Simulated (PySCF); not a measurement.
Isomers of C8H8F2, from PBE0-D3(BJ)/def2-SVP geometry optimisation, gas phase (PySCF). One conformer each, no zero-point energy, no frequencies.

Question: Which isomer lies lowest at this level?
A. `[F:1][CH:2]([F:3])[CH2:4][c:5]1[cH:6][cH:7][cH:8][cH:9][cH:10]1` with F1–C2–C4–C5 66°, C2–C4–C5–C6 106° (PhCH2CHF2): A = 3327, B = 735.0, C = 639.8 MHz, dipole 1.91 D
B. `[F:1][CH:2]([F:3])[C@H:4]1[C@H:5]2[CH:6]=[CH:7][C@@H:8]1[CH:9]=[CH:10]2` with F1–C2–C4–C5 -175°: A = 2501, B = 1083, C = 1028 MHz, dipole 2.29 D
C. `[F:1][CH:2]([F:3])[C:4]1=[CH:5][CH:6]=[CH:7][C:8]12[CH2:9][CH2:10]2` with F1–C2–C4–C5 119°: A = 2024, B = 1234, C = 952.7 MHz, dipole 1.51 D
D. `[CH3:1][C:2]([F:3])([F:4])[c:5]1[cH:6][cH:7][cH:8][cH:9][cH:10]1` with C1–C2–C5–C6 96° (PhCF2CH3): A = 2734, B = 948.1, C = 816.2 MHz, dipole 2.23 D

Answer: D. That is `CC(F)(F)c1ccccc1` (PhCF2CH3), 3.6 kcal/mol below the next.

```tsv
SMILES	mapped SMILES	E (Eh)	relative (kcal/mol)	relative (kJ/mol)	dipole (D)
CC(F)(F)c1ccccc1	[CH3:1][C:2]([F:3])([F:4])[c:5]1[cH:6][cH:7][cH:8][cH:9][cH:10]1	-508.45088	0.0	0.0	2.23
FC(F)Cc1ccccc1	[F:1][CH:2]([F:3])[CH2:4][c:5]1[cH:6][cH:7][cH:8][cH:9][cH:10]1	-508.44514	3.6	15.1	1.91
FC(F)C1=CC=CC12CC2	[F:1][CH:2]([F:3])[C:4]1=[CH:5][CH:6]=[CH:7][C:8]12[CH2:9][CH2:10]2	-508.38265	42.8	179.1	1.51
FC(F)[C@H]1[C@H]2C=C[C@@H]1C=C2	[F:1][CH:2]([F:3])[C@H:4]1[C@H:5]2[CH:6]=[CH:7][C@@H:8]1[CH:9]=[CH:10]2	-508.36965	51.0	213.3	2.29
```

As drawn, the lowest has an aromatic ring, which the highest lacks; the highest has a C=C bond outside aromatic rings, which the lowest lacks.

Time and hardware: 4 timed runs behind this (PBE0-D3(BJ)/def2-SVP geometry optimisation; inputs of 18 atoms) needed 2 to 2.9 min of wall time each, on one thread of Arm Neoverse N1 or Arm Neoverse V1 (where recorded). Some hosts were shared with other jobs.
